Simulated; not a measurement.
Reactions of C4H10O2, SMILES `COCCOC`.

Calculated with an electronic-structure code (gas phase, PBE0-D4/def2-TZVP geometries, no zero-point term in ΔE). CCSD(T)/CBS is the MP2 limit (def2-TZVPP, def2-QZVPP) plus CCSD(T) − MP2 in def2-TZVPP, frozen cores. This one scheme is used for every species, atoms too. Functionals use def2-TZVPP. Open shells (•) are unrestricted, without spin–orbit coupling. Spin–orbit coupling would lower the free atoms: a little for C, O. Bonds to Se are less sure, by a few kJ/mol each and by 10 to 20 or more in all where they break to atoms, as the def2 sets lack core-valence functions. Scalar relativity is left out up to krypton. One conformer a species, not always the lowest.

```
                                                               reaction  CCSD(T)/CBS(def2) (eV)
                                 `COCCOC` → `COCOC` + `[CH2]` (triplet)                    4.20
                                         `COCCOC` + H₂ → `CCOC` + CH₃OH                   -0.98
       `COCCOC` + `[F][Al]([Cl])[SeH]` → `C[Se][Al]([F])[Cl]` + `COCCO`                       ?
                          `COCCOC` + H₂Se → `COC[SeH]` + dimethyl ether                       ?
                                         `COCCOC` → 4 C• + 10 H• + 2 O•                       ?
                                  `COCCOC` + `CSCN` → `CNCSC` + `COCCO`                   -0.20
                                       `COCCOC` + H–F → `COCCF` + CH₃OH                    0.18
`COCCOC` + `[CH3][Al]([OH])[SiH3]` → `C[SiH2][Al]([CH3])[OH]` + `COCCO`                   -0.89
                           `COCCOC` + CH₃NH₂ → `CNCOC` + dimethyl ether                    0.08
                             `COCCOC` + `BC` → `CBCOC` + dimethyl ether                   -0.35
```

(1) Fill in the missing values. (Estimate.)

Largest T1 diagnostic: 0.013, for `[CH3][Al]([OH])[SiH3]`.

## Answers

(1) Computed: `COCCOC` + `[F][Al]([Cl])[SeH]` → `C[Se][Al]([F])[Cl]` + `COCCO`: -0.45 eV; `COCCOC` + H₂Se → `COC[SeH]` + dimethyl ether: +0.12 eV; `COCCOC` → 4 C• + 10 H• + 2 O•: +64.05 eV.

Wall times of runs on species here (2 to 16 atoms): PBE0-D4/def2-TZVPP single point (22 runs), 0.05 to 5.5 s each on 2 to 4 threads, plus one NVIDIA H100 GPU for one of the runs; PBE0-D4/def2-TZVP vibrational analysis (18 runs), 0.15 s to 5.2 min each on 2 to 4 threads, plus one NVIDIA H100 GPU for one of the runs. They ran on various AMD EPYC, Arm Neoverse and Intel Xeon processors (where recorded). Some hosts and some GPUs were shared with other jobs. The program was a development build.
